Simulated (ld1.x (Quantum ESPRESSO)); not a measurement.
# Configuration tests for Ru (Z = 44) (PAW)

Ru (Z = 44), PAW, made with ld1.x (Quantum ESPRESSO) 7.5 (PBE, scalar-relativistic). Core [Ar] 3d10 4s2, reference 4p6 4d7 5s0 5p1. Waves: 5s (bound, empty): rcut 1.75, rcutus 2.10 bohr; 5s channel at 0.95 Ry: rcut 1.75, rcutus 2.10 bohr; 4p (bound): rcut 1.50, rcutus 1.85 bohr; 5p (bound): rcut 1.50, rcutus 1.85 bohr; 4d (bound): rcut 1.50, rcutus 1.95 bohr; 4d channel at 4.85 Ry: rcut 1.50, rcutus 1.95 bohr. Local part: all-electron potential smoothed inside 2.10 bohr (lloc = -2). Core correction: a·sin(br)/r model core inside 1.10 bohr. Augmentation charge: BESSEL, radius 1.15 bohr.

Energies are relative to the spin-unpolarised reference configuration 4p6 4d7 5s0 5p1; without spin polarisation the order of configurations can differ from experiment. Not all tests gave a result: test run stopped at test 7 of 7 (negative rho), 3 before it not solved. Left out of the table: 4p6 4d7 5s1 5p0 (solver errors, printed error -3.1 eV); 4p6 4d7.5 5s0.5 5p0 (solver errors, printed error -723 meV); 4p6 4d7 5s0.5 5p0 (solver errors, printed error -801 meV).

Its overlap operator is not positive definite in a basis up to 400 Ry (lowest eigenvalue s -0.04), so the file is unfit for use: the generalised eigenproblem breaks down once the basis is large enough, and its test numbers describe a broken file.

```
valence configuration  charge  ΔE all-electron (eV)  error AE − PS (meV)
      4p6 4d7 5s0 5p0      +1                 3.831                 -0.7
      4p6 4d6 5s0 5p0      +2                22.017                 -9.5
      4p6 4d4 5s0 5p0      +4                97.152                 -157
```

The ghost test of this file was not conclusive.

Run time: the calculation behind this took 3.6 s (wall time) on one thread (processor not recorded).
